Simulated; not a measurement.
Consider the substitution at a C–Sn bond: `N[CH]([SiH3])[SnH3]` + H–F → `NC(F)[SiH3]` + `[SnH4]`.

Computed with an electronic-structure code on PBE0-D4/def2-TZVP structures; ΔE is electronic, products minus reactants. CCSD(T)/CBS adds triple-zeta CCSD(T) − MP2 to the extrapolated MP2 energy (def2 sets, frozen cores). This one scheme is used for every species. Functionals use def2-TZVPP. B3LYP here is the variant with VWN-RPA as its local correlation; programs differ in this. HSE06 is defined as in plane-wave codes. Elements past krypton have def2 core potentials. For Sn outer-core shells are correlated without core-valence functions, which leaves a few kJ/mol of doubt a bond. Each species was taken in one conformer, which may not be the lowest.

```csv
level,ΔE (kJ/mol),difference from CCSD(T)/CBS
PBE-D4,20.5,-22.4
revPBE-D4,24.8,-18.1
BLYP-D4,14.9,-28.0
r2SCAN-D4,15.0,-27.9
B97M-V,8.5,-34.4
PBE0-D4,24.0,-18.9
B3LYP-D4,16.7,-26.2
r2SCANh-D4,17.0,-25.9
r2SCAN0-D4,19.5,-23.4
HSE06-D4,24.3,-18.6
BHLYP-D4,17.7,-25.2
CAM-B3LYP-D4,7.4,-35.5
ωB97X-V,12.7,-30.2
PBE-QIDH,30.1,-12.8
PBE,11.9,-31.0
revPBE,11.0,-31.9
BLYP,-1.6,-44.5
r2SCAN,12.8,-30.1
B3LYP,2.7,-40.2
r2SCANh,14.5,-28.4
r2SCAN0,16.7,-26.2
BHLYP,3.1,-39.8
CAM-B3LYP,-1.0,-43.9
LC-ωPBE,11.4,-31.5
RPA@PBE/def2-TZVPP,27.9,-15.0
HF/def2-SVP,-20.5,-63.4
MP2/def2-SVP,18.9,-24.0
CCSD/def2-SVP,5.2,-37.7
CCSD(T)/def2-SVP,7.2,-35.7
HF/def2-TZVPP,-4.8,-47.7
MP2/def2-TZVPP,48.6,5.7
SCS-MP2/def2-TZVPP,36.1,-6.8
CCSD/def2-TZVPP,29.1,-13.8
CCSD(T)/def2-TZVPP,33.2,-9.7
HF/def2-QZVPP,-3.6,-46.5
MP2/def2-QZVPP,54.6,11.7
SCS-MP2/def2-QZVPP,41.8,-1.1
HF/CBS(def2),-3.5,-46.4
MP2/CBS(def2),58.4,15.5
CCSD/CBS(def2),38.9,-4.0
CCSD(T)/CBS,42.9,0
```

(1) What do rigid-rotor, harmonic-oscillator terms from PBE0-D4/def2-TZVP frequencies (298.15 K, 1 bar) make of the CCSD(T)/CBS value? (Best estimate.)

Largest T1 diagnostic among the species: 0.013.

Results:

(1) The program gave: ΔZPE = -0.8 kJ/mol, ΔH = +38.1 kJ/mol, ΔS = -10 J/(mol·K), ΔG = +41.1 kJ/mol.

At CCSD(T), def2-SVP lies −35.7 kJ/mol from the extrapolated value and def2-TZVPP −9.7 kJ/mol. The D4 term adds +14.0 kJ/mol with B3LYP and +7.8 kJ/mol with PBE0; it sums over pairs of atoms, weighted by their polarisabilities, and B3LYP, whose exchange is more repulsive, gets the larger term. From PBE to PBE0 (25 % exact exchange), in def2-TZVPP and without D4, ΔE moves by +4.3 kJ/mol.

CCSD(T)/CBS has its own doubt, a few kJ/mol and more with outer-core shells, so smaller differences from it don't rank the levels.

Wall-clock times of runs on species here (2 to 13 atoms): revPBE-D4/def2-TZVPP single point (4 runs), 0.15 to 2.6 s each; BHLYP-D4/def2-TZVPP single point (4 runs), 0.2 to 4.5 s each; CAM-B3LYP-D4/def2-TZVPP single point (4 runs), 0.2 to 4.9 s each; r2SCANh-D4/def2-TZVPP single point (4 runs), 0.45 to 7.5 s each; wB97X-V/def2-TZVPP single point (4 runs), 0.4 to 11 s each; PBE0-D4/def2-TZVP vibrational analysis (4 runs), 1.2 s to 3.7 min each. They ran on 2 to 4 threads of various AMD EPYC and Arm Neoverse processors (where recorded). Some hosts were shared with other jobs. The program was a development build.
